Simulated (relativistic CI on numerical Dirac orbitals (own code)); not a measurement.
**One change at a time: Rf59+**

Base calculation: Dirac-Coulomb-Breit CI, separate exchange-only KLI orbitals for each configuration, model QED (radiative potential, 1s self-energy scaled to tabulated hydrogen-like ionisation energies), unscaled Slater integrals.

CI space (outside the closed core [Ar] 3d10): 4s2.4p6.4d9, 4s2.4p6.4d8.4f, 4s2.4p5.4d10, 4s2.4p5.4d9.4f, 4s.4p6.4d10, 4s.4p6.4d9.4f, 4s2.4p6.4d8.5s, 4s2.4p6.4d7.4f.5s, 4s2.4p6.4d8.5p, 4s2.4p5.4d9.5s, 4s2.4p6.4d8.5f, 4s2.4p6.4d7.5s.5p, 4p6.4d10.4f, 4s2.4p5.4d9.5d, 4s.4p6.4d9.5s, 4s2.4p6.4d8.6p, 4p6.4d10.5p, 4p6.4d9.4f2, 4p6.4d8.4f3, 4p5.4d10.4f2, 4p5.4d9.4f3, 4p6.4d8.4f2.5s, 4p6.4d10.5s, 4p5.4d10.4f.5s, 4p6.4d9.5s2, 4p6.4d8.4f.5s2, 4p5.4d10.5s2, 4p5.4d9.4f.5s2. Double excitations out of closed p, d and f shells are left out; levels of such configurations are missing from the list, as are those of other unlisted configurations, and high levels can miss mixing partners. These lack a partner that the ground configuration has and come out too high: 4s2.4p6.4d8.5p, 4s2.4p5.4d9.5s, 4s2.4p6.4d8.5f, 4s2.4p5.4d9.5d, 4s2.4p6.4d8.6p.

The lowest level and the first level of each name with at least 55 % of one term (blank where a level has no safe partner in the second run):

```tsv
Level	Base (eV)	Shift (eV)
4s2.4p6.4d9 2D_5/2	0.000	0.000
4s2.4p6.4d9 2D_3/2	103.897	-0.085
4s2.4p6.4d8.4f 4I°_15/2	371.328	+0.847
4s2.4p6.4d8.4f 4H°_13/2	375.168	+0.518
4s2.4p5.4d10 2P°_3/2	412.973	+1.355
4s2.4p6.4d8.4f 4F°_3/2	437.034	+1.566
4s2.4p6.4d8.4f 4I°_11/2	444.663	+0.701
4s2.4p6.4d8.4f 2K°_13/2	448.407	+0.301
4s2.4p6.4d8.4f 2I°_11/2	462.493	-1.075
4s2.4p6.4d8.4f 4I°_13/2	475.219	+0.767
4s2.4p6.4d8.4f 2K°_15/2	479.355	+0.309
```

At this charge energies of transitions that change n are usually good to better than 1 %, and those within a shell (Δn = 0) to a few per cent.

Problem. One thing was changed in a second run, which moved the levels as shown. Which?
A. Breit term removed
B. only the first 3 configurations
C. configuration mixing switched off
D. QED terms removed
E. valence Slater integrals scaled by 0.9

Solution. E. Valence Slater integrals scaled by 0.9. Scaling acts on the splittings between terms and on the mixing, and leaves the fine structure of pure LS terms nearly alone; in jj coupling it moves the levels of one term differently.

LS names give the leading component of a level, which can be under half, so a name can repeat, a term be missing and a line seem to break the LS rules.

Run times: two timed runs behind this took 5.8 s of wall time each, on one thread of Intel Xeon 6975P-C (Granite Rapids). The hosts were shared, so the times are rough.
